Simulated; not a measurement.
The gradient vanishes at this geometry of NbH3 (point group C2v).

```xyz
4

Nb    -0.0029    -0.0053     0.0084
H      1.7678     0.0572     0.0061
H     -0.8959     1.5250     0.0082
H     -0.8690    -1.5770    -0.0228
```
Charge 0, spin multiplicity 3.

**Question.** A frequency calculation with PBE/def2-TZVP with def2 ECPs, unrestricted as run follows. What does it show?

**Answer.** First-order saddle, 169i cm⁻¹. Vibrational wavenumbers (cm⁻¹): 169i, 785, 791, 1616, 1720, 1751. The lowest imaginary mode moves mainly H4, H2, H3. Stepping along it and relaxing lowers the energy by 0.22 kcal/mol: the bonds are kept, in a shape that is pyramidal, angles summing to 348° (that point against this one: another conformation or arrangement), and the point group is then Cs (minimum). At this point <S²> = 2.01. Spin–orbit coupling is left out, which matters for heavy atoms.
